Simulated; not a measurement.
Reactions of `CC[SiH2]F`.

Program: an electronic-structure code. Geometries: PBE0-D4/def2-TZVP. ΔE: electronic, gas phase. CBS: MP2 limit from def2 TZ/QZ plus the TZ coupled-cluster correction, frozen cores. Small cases extrapolate CCSD(T) itself. Functionals use def2-TZVPP. No spin–orbit coupling; open shells (•) take unrestricted orbitals. Spin–orbit coupling would lower the free atoms: a little for C, F, Si. Elements past krypton have def2 core potentials. For Te outer-core shells are correlated without core-valence functions, so the limit isn't a true one: a few kJ/mol of doubt a bond, and 10 to 20 or more in all where bonds break to atoms. One conformer a species, not always the lowest.

```csv
reaction,CCSD(T)/CBS(def2) (kJ/mol)
`CC[SiH2]F` + `N[SiH2]S` → `N[SiH2]S[SiH2]F` + ethane,-79
`CC[SiH2]F` + `[SiH3]CC=S` → `C[SiH2]CC=S` + `C[SiH2]F`,?
`CC[SiH2]F` → `C[SiH2]F` + `[CH2]` (triplet),423
`CC[SiH2]F` → H–F + `CC[SiH]`,370
`CC[SiH2]F` + `O=C[SiH](O)O` → `CO[SiH](O)C=O` + `C[SiH2]F`,44
`CC[SiH2]F` + silanol → `CC[SiH2]O[SiH3]` + H–F,22
`CC[SiH2]F` + `C=CCN` → `NC[SiH2]F` + `C=CCC`,?
`CC[SiH2]F` → `F[SiH3]` + ethylene,147
`CC[SiH2]F` + H₂Te → `F[SiH2]C[TeH]` + CH₄,?
`CC[SiH2]F` → 2 C• + F• + 7 H• + Si•,4103
```

Fill in the missing values. (An estimate is asked.)

The calculation gave: `CC[SiH2]F` + `[SiH3]CC=S` → `C[SiH2]CC=S` + `C[SiH2]F`: -56.3 kJ/mol; `CC[SiH2]F` + `C=CCN` → `NC[SiH2]F` + `C=CCC`: +4.2 kJ/mol; `CC[SiH2]F` + H₂Te → `F[SiH2]C[TeH]` + CH₄: -29.4 kJ/mol.

Largest T1 diagnostic: 0.016, for `[SiH3]CC=S`.

Extrapolated directly: `CC[SiH2]F` → `F[SiH3]` + ethylene; `CC[SiH2]F` → 2 C• + F• + 7 H• + Si•.

Wall-clock times of runs on species here (2 to 15 atoms): PBE0-D4/def2-TZVPP single point (22 runs), 0.15 to 5.5 s each on 2 to 4 threads, plus one NVIDIA H100 GPU for one of the runs; PBE0-D4/def2-TZVP vibrational analysis (18 runs), 1.2 s to 3.3 min each on 2 to 4 threads, plus one NVIDIA H100 GPU for one of the runs. They ran on various AMD EPYC and Arm Neoverse processors (where recorded). Some hosts and some GPUs were shared with other jobs. The program was a development build.
